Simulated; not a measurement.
(1) Predict a relaxed structure of Ru(AsH3)2(CO)3 (C3H6As2O3Ru), charge 0, singlet, at PBE0-D4/def2-SVP.

Answers

(1) 
```xyz
15

Ru    0.002    0.001    0.001
As   -2.086   -1.078   -0.511
H    -2.800   -0.736   -1.799
H    -3.257   -0.911    0.431
H    -2.130   -2.584   -0.638
As    2.090    1.081    0.511
H     2.105    2.253    1.467
H     2.893    1.709   -0.605
H     3.204    0.278    1.145
C    -0.072    0.930   -1.670
O    -0.121    1.485   -2.679
C     0.856   -1.708    0.109
O     1.365   -2.739    0.175
C    -0.784    0.777    1.563
O    -1.263    1.244    2.501
```
Point group C3 (tolerance 0.1 Å). The metal has 5 neighbours: As 2.41 Å, As 2.41 Å, C 1.91 Å, C 1.91 Å, C 1.91 Å. This is one stationary point.

In the def2 sets Ru takes a core potential; there is no spin–orbit coupling.

A run of the PBE0-D4/def2-SVP relaxation behind this (15 atoms in its input) took 3.6 min of wall time on 4 threads of Arm Neoverse V2. The host was shared, and the program was a development build.
